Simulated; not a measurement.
## MP2, SCS-MP2 and SOS-MP2 from spin components

System: BCl, singlet, geometry from GFN2-xTB. Level: MP2/aug-cc-pVDZ. Sums are taken with unrounded values, so a last digit can differ.

The program was given this input:
Input:
```yaml
crystal:
  periodic: [false, false, false]
  atoms:
    - {symbol: B, position_ang: [-0.00000000, -0.00000000, -1.22002676]}
    - {symbol: Cl, position_ang: [0.00000000, 0.00000000, 0.35883140]}
basis:
  gaussian:
    orbitals: aug-cc-pVDZ
magnetization: {spin_polarized: false}
correlation: {method: mp2}
```

It gave an SCF energy of -484.126165 Eh, a same-spin correlation energy of -0.051727 Eh and an opposite-spin one of -0.155437 Eh.

Problem. Work out the MP2, SCS-MP2 (6/5 and 1/3) and SOS-MP2 (1.3 and 0) correlation and total energies.

Solution. MP2: -0.155437 + (-0.051727) = -0.207165 Eh, total -484.333330 Eh, as the program printed. SCS-MP2: 1.2 × (-0.155437) + (-0.051727)/3 = -0.203767 Eh, total -484.329932 Eh. SOS-MP2: 1.3 × (-0.155437) = -0.202069 Eh, total -484.328234 Eh. Opposite spins carry 75 % of the MP2 correlation; same-spin pairs are already kept apart by exchange.
